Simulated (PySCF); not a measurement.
How the electrostatic solvation energy scales with the dielectric constant

System: CH$_{3}$FOZn (SMILES C[O][Zn][F]), singlet, geometry from GFN2-xTB (such geometries of metal compounds can be far from the true shape). Level: PBE0/6-31G in PySCF. Sums are taken with unrounded values, so a last digit can differ.

IEF-PCM at a fixed geometry gives E(solvent) - E(gas) = -26.42 kcal/mol in water (ε = 78.3553). Other solvents: dimethylsulfoxide (ε = 46.826), dichloromethane (ε = 8.93).

Question: Estimate the other solvents by scaling with f(ε) = (ε - 1)/(2ε + 1) (Onsager, for a dipole).

Answer: f = 0.4905 for water; each estimate is -26.42 × f(ε)/0.4905.
| solvent | f(ε) | estimate (kcal/mol) | IEF-PCM run (kcal/mol) |
|---|---|---|---|
| dimethylsulfoxide | 0.4842 | -26.08 | -26.00 |
| dichloromethane | 0.4205 | -22.65 | -21.91 |
The scaling leaves out higher multipoles, the cavity's shape and the solute's polarisation. Cavity and dispersion terms are in neither column.
